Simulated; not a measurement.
Task: Ionisation of the einsteinium ion Es3+, [Rn] 5f10, to [Rn] 5f9 as the strength of local exchange is varied. Calculated with a radial shooting solver on a logarithmic mesh with Libxc functionals: Dirac Kohn-Sham, Slater X-alpha exchange (alpha = 2/3 is LDA exchange), no correlation, spin-unpolarised, spherical densities, finite nucleus; open shells are shared between the two j in proportion to 2j + 1; Fermi nuclear charge, rms radius 5.85 fm (estimated from 0.836 A^(1/3) + 0.57 fm).

| alpha | E(Es3+) (hartree) | exchange (hartree) | IE (eV) | -e of the level emptied (eV) | <r> of it (bohr) |
|---|---|---|---|---|---|
| 0.606 | -33893.4202 | -473.5796 | 38.427 | 29.767 (5f7/2) | 1.128 |
| 0.667 | -33941.1256 | -522.0132 | 40.099 | 31.300 (5f7/2) | 1.115 |
| 0.701 | -33967.7458 | -549.0693 | 41.047 | 32.172 (5f7/2) | 1.108 |
| 0.935 | -34151.5426 | -736.4474 | 47.894 | 38.519 (5f7/2) | 1.064 |
| 0.979 | -34186.2170 | -771.9085 | 49.242 | 39.777 (5f7/2) | 1.056 |
| 1.01 | -34210.6684 | -796.9356 | 50.204 | 40.675 (5f7/2) | 1.051 |
| x | -34177.5450 | -763.0365 | 48.904 | 39.460 (5f7/2) | 1.058 |

Which alpha was used in the last row?

Result: alpha = 0.968. NIST Atomic Spectra Database: 38.8 +/- 0.4 eV (semi-empirical). The Delta-SCF value meets it near alpha = 0.62. Spin polarisation and multiplet splitting are left out, so open shells lie too high by an amount that depends on their filling. Sharing an open shell by 2j + 1 raises it above the true ground level by a part of the spin-orbit splitting, which enters the differences from NIST.

Beside tabulated values, note that spin-unpolarised runs miss the spin-polarisation part of the exchange energy of open shells.

Timing: 14 timed runs behind this took 0.36 to 0.4 s of wall time each (median 0.38 s), on one thread (processor not recorded).
